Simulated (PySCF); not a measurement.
Structure problem from calculated spectra and properties.

Elements present: C, F and H. Monoisotopic mass: 128.0438 u.

* Dipole: 2.45 D [B97-2/pcSseg-2]
* NMR, other nuclei: isotropic shieldings of nuclei other than C and H, by class: 292 (2 F) ppm [GIAO B97-2/pcSseg-2]
* 13C NMR: chemical shifts (computed TMS as zero) by class: 143.8 (1 C), 137.6 (1 C), 135.2 (2 C), 133.7 (2 C), 124.7 (1 C) ppm [GIAO B97-2/pcSseg-2]
* Rotational structure: rotational constants A, B, C: 3.658, 1.090, 0.976 GHz [PBE0-D3(BJ)/def2-TZVP]
* 1H NMR: chemical shifts (computed TMS as zero) by class: 7.84 (2 H), 7.75 (1 H), 7.73 (2 H), 6.58 (1 H) ppm [GIAO B97-2/pcSseg-2]

The electronic properties come from PySCF, for the isolated species, density fitting. Levels stand in brackets. Isolated species at its PBE0-D3(BJ)/def2-TZVP geometry (one conformer only). Each NMR value is the plain mean over a class of atoms that symmetry, rotation or inversion makes alike.

Q: Which formula fits the mass and the elements?

A: C7H6F2 (calculated 128.0438). No other formula that holds each of these elements comes within 0.0003 u with a fitting electron parity and a possible valence count.

Q: Give a SMILES that accounts for the data.

A: Numbering: `[F:1][CH:2]([F:3])[c:4]1[cH:5][cH:6][cH:7][cH:8][cH:9]1`. Its formula, C7H6F2, gives 4 degrees of unsaturation: 1 ring and 3 π bonds in the structure found (Kekulé form). 7 carbons fall into 5 classes; from least to most shielded: substituted aromatic carbon [C4] (143.8 ppm), aromatic CH carbon [C7] (137.6 ppm), aromatic CH carbon [C6/C8] (135.2 ppm, 2 C), aromatic CH carbon [C5/C9] (133.7 ppm, 2 C), CHF2 carbon [C2] (124.7 ppm). Hydrogen classes from least to most shielded: 2 H on the ortho carbons, C5/C9 (7.84 ppm, a mean of values up to 0.6 ppm apart in this geometry), 1 H on the para carbon, C7 (7.75 ppm), 2 H on the meta carbons, C6/C8 (7.73 ppm), 1 H on a CHF2 carbon, C2 (6.58 ppm). The other shieldings belong to: 292 ppm, fluorine of a CF2 group [F1/F3]. The optimised geometry has point group C1 and is an asymmetric top. Structure: PhCHF2, `FC(F)C1=CC=CC=C1`. The assignments are read from this structure; whether some other isomer fits the data as well wasn't checked.

Shape of the structure used: `[F:1][CH:2]([F:3])[c:4]1[cH:5][cH:6][cH:7][cH:8][cH:9]1`: F1–C2–C4–C5 -71°.

Wall-clock times with 15 atoms in the input: B97-2/pcSseg-2 NMR shielding, 2.9 min; PBE0-D3(BJ)/def2-TZVP geometry optimisation, 11 min. They ran on 2 threads of Intel Xeon at 2.5 GHz. The times give a sense of scale, and aren't a controlled comparison. The hosts were shared with other jobs.
